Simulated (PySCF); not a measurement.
F4Ti, triplet, geometry from GFN2-xTB (such geometries of metal compounds can be far from the true shape) (the triplet is an excited state: the ground state of d0 TiF4 is a closed-shell singlet); TPSS/def2-SVP (PySCF).

This input is right and runs as meant.

Input for PySCF:
```python
from pyscf import gto, scf, dft

mol = gto.Mole()
mol.atom = '''
    Ti   -0.00000000   -0.00000000   -0.00000000
    F     1.25633748    0.24806843   -1.23212847
    F     1.13924286   -0.58019840    1.23432488
    F    -1.27182203   -0.37572621   -1.18294586
    F    -1.12375831    0.70785618    1.18074945
'''
mol.basis = 'def2-svp'
mol.spin = 2
mol.verbose = 4
mol.build()

mf = dft.UKS(mol)
mf.xc = 'tpss'
mf.kernel()
```

It converges to -1248.57307 Eh.

Edit:
```diff
 mf = dft.UKS(mol)
-mf.xc = 'tpss'
+mf.functional = 'tpss'
 mf.kernel()
```

**Question.** What happens when this is run?

**Answer.** The functional was set on a name that is no attribute, so the default LDA ran. The run doesn't converge: `SCF not converged.`.

Edit:
```diff
 mf.xc = 'tpss'
+mf.disp = 'd3-bj'
 mf.kernel()
```

**Question.** Predict the outcome of the edited job.

**Answer.** The dispersion key is misspelt. The program stops before any SCF cycle: `ValueError: Unknown dispersion version d3-bj.`.

Edit:
```diff
 mf = dft.UKS(mol)
-mf.xc = 'tpss'
+mf0 = mf
+mf = mf0.density_fit(auxbasis='def2-universal-jkfit')
+mf0.xc = 'tpss'
 mf.kernel()
```

**Question.** Predict the outcome of the edited job.

**Answer.** xc was set on the first object after density_fit() had made a second one, so the second ran with the default LDA. The run doesn't converge: `SCF not converged.`.

Edit:
```diff
 mol.atom = '''
-    Ti   -0.00000000   -0.00000000   -0.00000000
+Ti   -0.00000000   -0.00000000
```

**Question.** What happens when this is run?

**Answer.** The z coordinate of atom 1 was lost. The program stops before any SCF cycle: `ValueError: Zmatrix format error at L1 F     1.25633748    0.24806843   -1.23212847`.
